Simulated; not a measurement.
**Ligand exchange: C2HBrF2 + C2H5FSn → C2HF3 + C2H5BrSn**

Gas-phase species: C2HBrF2 `F/C=C(\F)Br`, singlet; C2H5FSn `C[CH2][Sn][F]`, singlet; C2HF3 (trifluoroethylene) `FC=C(F)F`, singlet; C2H5BrSn `C[CH2][Sn][Br]`, singlet. The partners trade Br for F: C–Br and Sn–F bonds give way to C–F and Sn–Br.

Shapes, held fixed at every level: PBE0-D4/def2-TZVP. Flexible molecules stand in one conformer, not always the lowest. Programs: an electronic-structure code. Electronic energies: no zero-point or thermal term.

Estimate ΔE of this reaction.

The highest level, CCSD(T)/def2-TZVPP, gives ΔE = -41.2 kJ/mol; the levels span -45.2 to -37.3. The column of differences is taken from that level and isn't an error. No measured value is set beside it here. For atoms past krypton def2 sets carry core potentials with scalar relativity. Relativity is left out for Br. Outer-core shells of Br, Sn are correlated, in sets that cover them unevenly.

```
             level                    kind  ΔE (kJ/mol)  less CCSD(T)/def2-TZVPP
 PBE-D4/def2-TZVPP                     GGA        -39.1                     +2.1
wB97M-V/def2-TZVPP  range-separated hybrid        -43.9                     -2.7
wB97X-V/def2-TZVPP  range-separated hybrid        -41.1                     +0.1
 B2PLYP/def2-TZVPP           double hybrid        -39.5                     +1.7
    MP2/def2-TZVPP     perturbation theory        -37.3                     +3.9
   CCSD/def2-TZVPP   coupled cluster or CI        -45.2                     -4.0
CCSD(T)/def2-TZVPP   coupled cluster or CI        -41.2                      0.0
```

Cost: 23 timed runs behind this (inputs of 6 to 9 atoms) took 1.2 s to 4.1 min of wall time each (median 6.5 s), on 2 to 4 threads of Arm Neoverse V1 or Intel Xeon 6975P-C (where recorded). Of these: PBE-D4/def2-TZVPP single point (4 runs), 1.2 to 4.7 s each; CCSD(T)/def2-TZVPP single point (4 runs), 37 s to 4.1 min each. This isn't a like-for-like benchmark. Some hosts were shared with other jobs. The program was a development build.
